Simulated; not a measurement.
A set of 12 reactions (group exchange), with CCSD(T)/CBS values in kJ/mol:

| reaction | ΔE |
| --- | --- |
| `C=N[SiH2][TeH]` + `FCS` → `C=N[SiH2]S` + `FC[TeH]` | 6.0 |
| `[CH3][Al]([C]#N)[C]#N` + `[CH3][SnH3]` → `[CH3][SnH2][C]#N` + `[CH3][AlH][C]#N` | 28.8 |
| `B[CH2][GaH2]` + `C=N[SiH2]F` → `F[SiH2]/N=[CH]/[GaH2]` + `BC` | 36.2 |
| `BBC` + `CCC(C)(C)C(C)C` → `BB(C)CC` + `CC(C)C(C)C` | -35.3 |
| `N=C[SeH]` + `[Cl][GeH2][Cl]` → `[Cl][GeH]([Cl])[SeH]` + `C=N` | -86.8 |
| `N[Si](F)(F)F` + `CO[SiH2]N` → `N[SiH2]O[Si](N)(F)F` + `CF` | 15.3 |
| `[SiH3][GeH2][GeH2][SiH2][GeH3]` + `[GeH3][GeH3]` → `[SiH3][GeH2][GeH2][GeH3]` + `[GeH3][SiH2][GeH3]` | 3.1 |
| `[SiH3][NH][AlH][TeH]` + `[SiH3][SeH]` → `[SeH][SiH2][TeH]` + `[AlH2][NH][SiH3]` | 58.8 |
| `C#CC[SiH2]F` + `O[SiH](I)CF` → `O[SiH](I)[SiH2]F` + `C#CCCF` | 34.5 |
| `CSC(C)N` + `O=CBF` → `CB(F)C=O` + `CC(N)S` | -45.0 |
| `CO[SiH]([SiH3])Cl` + `CB(N)N` → `CCB(N)N` + `O[SiH]([SiH3])Cl` | -40.5 |
| `N=CS[CH2][AlH2]` + `BC` → `CB[CH2][AlH2]` + `N=CS` | -72.1 |

Program: an electronic-structure code. Geometries: PBE0-D4/def2-TZVP. ΔE: electronic, gas phase. CCSD(T)/CBS is the MP2 limit (def2-TZVPP, def2-QZVPP) plus CCSD(T) − MP2 in def2-TZVPP, frozen cores. This one scheme is used for every species. DFT in def2-TZVPP. B3LYP here is the variant with VWN-RPA as its local correlation; programs differ in this. def2 core potentials past Kr. For Ga, Ge, I, Se, Sn, Te outer-core shells are correlated without core-valence functions, which leaves a few kJ/mol of doubt a bond. Scalar relativity is left out up to krypton. One conformer a species, not always the lowest. Close contacts that the SMILES don't draw, and that count in the energies: Ga···N 2.25 Å in `F[SiH2]/N=[CH]/[GaH2]`; Al···S 2.51 Å in `N=CS[CH2][AlH2]`.

Question: Give the mean, mean absolute and largest difference (level minus CCSD(T)/CBS, kJ/mol) for: PBE-D4, r2SCAN-D4, B3LYP-D4, ωB97X-V, B2PLYP, PBE, r2SCAN, PBE0, B3LYP, CCSD/def2-TZVPP, HF/def2-QZVPP, HF/CBS(def2), MP2/CBS(def2), CCSD/CBS(def2). (Best estimate.)

Answer: Computed: 
| level | mean | mean absolute | largest |
| --- | --- | --- | --- |
| PBE-D4 | 0.4 | 4.3 | 11.4 |
| r2SCAN-D4 | 0.9 | 3.5 | 9.7 |
| B3LYP-D4 | -0.1 | 3.5 | 8.0 |
| ωB97X-V | 0.0 | 2.2 | 5.5 |
| B2PLYP | -0.1 | 3.2 | -10.3 |
| PBE | -0.3 | 5.7 | -16.3 |
| r2SCAN | 0.6 | 3.9 | 10.4 |
| PBE0 | -0.9 | 4.8 | -14.3 |
| B3LYP | -1.2 | 5.7 | -19.5 |
| CCSD/def2-TZVPP | -0.6 | 2.0 | -6.0 |
| HF/def2-QZVPP | -2.5 | 5.4 | -19.9 |
| HF/CBS(def2) | -2.5 | 5.3 | -19.9 |
| MP2/CBS(def2) | 1.3 | 2.5 | 7.3 |
| CCSD/CBS(def2) | -0.8 | 1.2 | -3.6 |

The largest T1 diagnostic in the set is 0.015, for `O=CBF` (customary mark 0.02).

CCSD(T)/CBS is a level of theory with its own doubt, and the functionals carry their triple-zeta basis error, so these figures describe this set and don't rank the functionals.

Wall-clock times of runs on species here (5 to 26 atoms): PBE-D4/def2-TZVPP single point (47 runs), 0.7 to 7 s each on 2 to 6 threads, plus one NVIDIA H100 GPU for 5 of the runs; r2SCAN-D4/def2-TZVPP single point (47 runs), 1.4 to 9 s each on 2 to 6 threads, plus one NVIDIA H100 GPU for 5 of the runs; MP2/def2-QZVPP single point (39 runs), 4.7 to 55 s each on 2 to 6 threads, plus one NVIDIA H100 GPU for 5 of the runs; PBE0-D4/def2-TZVP vibrational analysis (33 runs), 7.5 s to 3.2 min each on 2 to 4 threads, plus one NVIDIA H100 GPU for one of the runs. They ran on various AMD EPYC, Arm Neoverse and Intel Xeon processors (where recorded). Some hosts and some GPUs were shared, so the times are rough. The program was a development build.
